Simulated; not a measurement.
All-electron atom: Eu III in [Kr] 4d10 4f8 5s2 5p5 (not the ground configuration). Calculated with a radial shooting solver on a logarithmic mesh with Libxc functionals: non-relativistic Kohn-Sham, PBE, spin-unpolarised, spherical densities, point nucleus; relativity is left out, which matters for an element this heavy.

Unscreened Slater integrals over Kohn-Sham orbitals (eV). Empty in this configuration: 5d.

| integral | value |
|---|---|
| F0(4f,4f) | 26.944 |
| F2(4f,4f) | 12.313 |
| F4(4f,4f) | 7.6333 |
| F6(4f,4f) | 5.4663 |
| F0(4f,5p) | 17.343 |
| F2(4f,5p) | 6.0231 |
| G2(4f,5p) | 3.3926 |
| G4(4f,5p) | 2.5511 |
| F0(4f,5s) | 19.028 |
| G3(4f,5s) | 3.5843 |
| F0(4f,4d) | 31.187 |
| F2(4f,4d) | 14.541 |
| F4(4f,4d) | 9.1953 |
| G1(4f,4d) | 17.045 |
| G3(4f,4d) | 10.628 |
| G5(4f,4d) | 7.4928 |
| F0(4f,5d) | 12.454 |
| F2(4f,5d) | 3.1570 |
| F4(4f,5d) | 1.5788 |
| G1(4f,5d) | 1.8168 |
| G3(4f,5d) | 1.3489 |
| G5(4f,5d) | 0.99796 |
| F0(5p,5p) | 14.607 |
| F2(5p,5p) | 7.8749 |
| F0(5p,5s) | 15.448 |
| G1(5p,5s) | 10.562 |
| F0(5p,4d) | 18.408 |
| F2(5p,4d) | 4.8424 |
| G1(5p,4d) | 1.2890 |
| G3(5p,4d) | 1.2602 |
| F0(5p,5d) | 11.431 |
| F2(5p,5d) | 5.4232 |
| G1(5p,5d) | 6.3388 |
| G3(5p,5d) | 3.8851 |
| F0(5s,5s) | 16.486 |
| F0(5s,4d) | 20.420 |
| G2(5s,4d) | 1.8048 |
| F0(5s,5d) | 11.785 |
| G2(5s,5d) | 4.1889 |
| F0(4d,4d) | 37.292 |
| F2(4d,4d) | 18.974 |
| F4(4d,4d) | 12.686 |
| F0(4d,5d) | 12.864 |
| F2(4d,5d) | 2.1705 |
| F4(4d,5d) | 0.84885 |
| G0(4d,5d) | 0.43884 |
| G2(4d,5d) | 0.52020 |
| G4(4d,5d) | 0.42618 |
| F0(5d,5d) | 9.7634 |
| F2(5d,5d) | 5.0485 |
| F4(5d,5d) | 3.3075 |

Derived for the open shells (J is the average intra-shell exchange parameter used in DFT+U). 4f: F4/F2 = 0.620, F6/F2 = 0.444, J = (286 F2 + 195 F4 + 250 F6)/6435 = 0.9909 eV. 5p: J = F2/5 = 1.575 eV.

Timing: the calculation behind this took 0.15 s of wall time on one thread (processor not recorded).
